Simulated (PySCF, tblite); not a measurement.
The geometries are computed with GFN2-xTB (gas phase). One conformer each, none proved a minimum here. Atom numbers follow the mapped SMILES.

**Question.** Rank these C–C bonds from shortest to longest.
A. C2–C3 in `[N:1]#[C:2][CH2:3][SiH2:4][SiH2:5][NH2:6]` with C2–C3–Si4–Si5 -56°, C3–Si4–Si5–N6 3°, Si4–Si5–N6–H 49° and -172°
B. C1–C2 in `[CH:1]#[C:2][CH2:3][P@H+:4]([CH3:5])[CH:6]1[CH2:7][CH2:8]1` (charge +1) with C2–C3–P4–C5 61°, C3–P4–C6–C7 -153°
C. C2–C3 in `[C-:1]#[C:2][CH3:3]` (charge -1)

**Answer.** B (1.197 Å), A (1.422 Å), C (1.492 Å).

- 1.197 Å: drawn triple, terminal alkyne carbon to alkyne carbon
- 1.422 Å: drawn single, nitrile carbon to sp3 carbon bound to silicon
- 1.492 Å: drawn single, ends: carbon bonded to 2 C; propargylic carbon

**Question.** Order these C–C–C angles, narrowest first.
A. C1–C2–C3 in `[C-:1]#[C:2][CH3:3]` (charge -1)
B. C7–C6–C8 in `[CH:1]#[C:2][CH2:3][P@H+:4]([CH3:5])[CH:6]1[CH2:7][CH2:8]1` (charge +1) with C2–C3–P4–C5 61°, C3–P4–C6–C7 -153°
C. C1–C2–C3 in `[CH2:1]=[C:2]([CH3:3])[P:4]([C:5]([CH3:6])=[O:7])[C:8]([F:9])([F:10])[F:11]` with C1–C2–P4–C5 -119°, C2–P4–C5–C6 -155°

**Answer.** B (59.1°), C (123.8°), A (179.9°).

Time and hardware: on one thread of Arm Neoverse N1 (where recorded), GFN2-xTB geometry optimisation in tblite, 2 s. Some hosts were shared with other jobs.
